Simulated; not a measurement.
The numbers below are computed, except where a source is named.
All-electron atom: At II in [Hg] 6p4.

Level of theory: scalar-relativistic Kohn-Sham, LDA (Slater exchange, Perdew-Wang correlation), spin-polarised, spherical densities, point nucleus; open shells are filled with parallel spins first (spin-orbit coupling, left out, can overturn this in heavy ions); hard spherical wall at 2.5 bohr (a radial shooting solver on a logarithmic mesh with Libxc functionals).

Energy parts (eV):
| part | energy |
|---|---|
| total | -621763.82 |
| kinetic | 711583.85 |
| electron-nucleus | -1561450.80 |
| Hartree | 239014.82 |
| exchange-correlation | -10911.68 |

Orbitals (lengths in bohr, moments of r in powers of bohr; <r^-3> diverges for s and p1/2; r(90%) holds 90 % of the orbital's charge):
orbital  occ.  eigenvalue (eV)   <1/r>  r(90%)  <r^-3>      <r>
1s up       1        -95844.47   107.3  0.0281       -  0.01529
1s down     1        -95844.31   107.3  0.0281       -  0.01529
2s up       1        -17356.42   25.23   0.100       -  0.06431
2s down     1        -17356.34   25.23   0.100       -  0.06431
2p up       3        -14758.64   21.85  0.0961   34160  0.05884
2p down     3        -14758.52   21.85  0.0961   34160  0.05884
3s up       1        -4216.377   9.338   0.244       -   0.1660
3s down     1        -4216.279   9.337   0.244       -   0.1660
3p up       3        -3479.771   8.368   0.252    8033   0.1686
3p down     3        -3479.663   8.368   0.252    8033   0.1686
3d up       5        -2762.921   7.831   0.237   951.9   0.1529
3d down     5        -2762.819   7.831   0.237   951.9   0.1529
4s up       1        -974.7640   4.041   0.521       -   0.3636
4s down     1        -974.6086   4.041   0.521       -   0.3636
4p up       3        -733.6926   3.609   0.563    2017   0.3890
4p down     3        -733.5255   3.609   0.563    2017   0.3889
4d up       5        -465.5954   3.251   0.605   213.3   0.4071
4d down     5        -465.4118   3.251   0.605   213.3   0.4071
4f up       7        -172.0914   2.876   0.660   44.79   0.4193
4f down     7        -171.8926   2.876   0.660   44.81   0.4192
5s up       1        -167.0104   1.732    1.13       -   0.7940
5s down     1        -166.6025   1.732    1.13       -   0.7938
5p up       3         -98.3494   1.479    1.31   399.3   0.9065
5p down     3         -97.9092   1.481    1.30   399.9   0.9054
5d up       5         -22.7944   1.161    1.63   29.98    1.114
5d down     5         -22.1300   1.166    1.63   30.26    1.109
5f up       0          43.6582  0.8435    1.96   3.631    1.425
5f down     0          44.8504  0.8490    1.95   3.706    1.419
6s up       1           3.8133  0.8606    2.01       -    1.514
6s down     1           5.2940  0.8635    2.01       -    1.511
6p up       3          29.3009  0.8554    2.07   158.8    1.560
6p down     1          30.8781  0.8560    2.07   159.1    1.559
6d up       0          70.0591  0.9237    2.12   25.19    1.532
6d down     0          71.5168  0.9202    2.12   24.98    1.535
7s up       0         131.1617  0.9918    2.19       -    1.518
7s down     0         132.2469  0.9911    2.19       -    1.520

The highest occupied level is 6p down at 30.878 eV. Summed over all electrons, <r^2> = 43.19 bohr^2, which gives a Langevin (diamagnetic) susceptibility term of -34.2 x 10^-6 cm^3/mol. The density falls to 0.001 e/bohr^3 at r = 2.45 bohr. Spin moment in Bohr magnetons: 2. The pressure on the wall is 4930 GPa.

The run behind this needed 0.39 s on one thread (processor not recorded).
